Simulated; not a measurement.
Program: an electronic-structure code. Geometries: PBE0-D4/def2-TZVP. ΔE: electronic, gas phase. CCSD(T)/CBS is the MP2 limit (def2-TZVPP, def2-QZVPP) plus CCSD(T) − MP2 in def2-TZVPP, frozen cores. Functionals use def2-TZVPP. def2 core potentials past Kr. For In outer-core shells are correlated without core-valence functions, which leaves a few kJ/mol of doubt a bond. One conformer a species, not always the lowest.

Consider the redistribution: `C[O][In]([O][SiH3])[N](C)C` + `O[Si](F)(Cl)Cl` → `C[N](C)[In]([OH])[O][SiH3]` + `CO[Si](F)(Cl)Cl`.

```tsv
species	LC-ωPBE energy (Eh)
`C[O][In]([O][SiH3])[N](C)C`	-806.30120
`O[Si](F)(Cl)Cl`	-1385.47563
`C[N](C)[In]([OH])[O][SiH3]`	-767.02109
`CO[Si](F)(Cl)Cl`	-1424.75983
```

(1) Work out ΔE.

Largest T1 diagnostic among the species: 0.015.

Results:

(1) ΔE = (-767.02109) + (-1424.75983) − (-806.30120) − (-1385.47563) = -0.00409 Eh = -10.7 kJ/mol. CCSD(T)/CBS gives -10.2 kJ/mol.

Leaving LDA and LC-ωPBE aside and taking each functional with its dispersion term where it has one, the values, not all of them listed here, spread over 3.0 kJ/mol, from ωB97M-V to PBE-D4.

Wall-clock times of runs on species here: PBE0-D4/def2-TZVP vibrational analysis (2 runs), 1.7 to 1.9 min each. They ran on 2 to 4 threads (processor not recorded). Development build of the program.
